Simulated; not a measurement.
Question: Coulomb parameter of the 6d shell of the dubnium ion Db2+ in the model configuration [Rn] 5f14 6d1.5 7s1.5, as a second difference U = [E(n + 0.5) + E(n - 0.5) - 2 E(n)] / (0.5)^2 with all orbitals relaxed. "Bare": the charge of the atom changes with n. "Screened": the 7s shell takes up the change at fixed total charge, which measures U(6d,6d) + U(7s,7s) - 2 U(6d,7s). Method: Dirac Kohn-Sham, PBE, spin-unpolarised, spherical densities, point nucleus; open shells are shared between the two j in proportion to 2j + 1; computed with a radial shooting solver on a logarithmic mesh with Libxc functionals. Estimate both.

Answer: U(bare) = 9.590 eV, U(screened by 7s) = 0.339 eV.

Timing: 5 timed runs behind this took 0.26 to 0.27 s of wall time each (median 0.27 s), on one thread (processor not recorded).
